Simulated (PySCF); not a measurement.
NMR parameters of Ga(SbMe3)H3

Ga(SbMe3)H3, C3H12GaSb.

Bonds: Ga1-Sb2, Sb2-C3, Sb2-C4, Sb2-C5. Ga1 carries H15, H16, H17; C3 carries H6, H7, H8; C4 carries H9, H10, H11; C5 carries H12, H13, H14.

GIAO calculations in PySCF 2.14 on the PBE0-D3(BJ)/def2-SVP structure: isolated species, scalar relativity only through the core potential, equivalent atoms averaged; basis pcSseg-1 (pcSseg-2 on Ga, def2-TZVP on Sb).

(1) Give the isotropic shieldings (ppm) with B3LYP, PBE, PBE0.

(2) And the chemical shifts, against references computed in the same way?

(3) Which part of the shielding of Ga1 depends on the functional?

## Answers

(1) 
```
                          atoms                        environment  B3LYP    PBE   PBE0
                            Ga1               Ga bonded to Sb, 3 H   1597   1568   1630
                       C3/C4/C5           carbon bonded to Sb, 3 H  173.6  173.3  179.6
                    H15/H16/H17      hydrogen on a Ga bonded to Sb  27.48  27.12  27.38
H6/H7/H8/H9/H10/H11/H12/H13/H14  hydrogen on a carbon bonded to Sb  30.58  30.37  30.46
             HOMO–LUMO gap (eV)                                  –   6.97   5.58   7.36
```

(2) 
| atoms | nucleus, reference | B3LYP | PBE | PBE0 |
| --- | --- | --- | --- | --- |
| Ga1 | ⁷¹Ga, [Ga(H2O)6]3+ | 202 | 179 | 187 |
| C3/C4/C5 | ¹³C, TMS | 5.6 | 6.7 | 4.8 |
| H15/H16/H17 | ¹H, TMS | 3.90 | 4.07 | 3.89 |
| H6/H7/H8/H9/H10/H11/H12/H13/H14 | ¹H, TMS | 0.80 | 0.83 | 0.80 |

(3) Diamagnetic: B3LYP 2642, PBE 2643, PBE0 2643 ppm; paramagnetic: B3LYP -1045, PBE -1075, PBE0 -1012 ppm. The diamagnetic part, set mainly by inner electrons, hardly moves; the paramagnetic part goes with low-lying magnetically allowed excitations and carries the spread.

Sb is described by an effective core potential, so it has no shielding of its own here; spin–orbit effects on the atoms bonded to it, which can be large, are absent, and the values of these neighbours are rough. Relativistic effects, spin–orbit coupling among them, are left out; they matter for Ga and for the light atoms bonded to it.

Cost: 3 timed runs behind this (inputs of 17 atoms) needed 42 to 68 s of wall time each, on one thread of Arm Neoverse V1. The hosts were shared, so the times are rough.
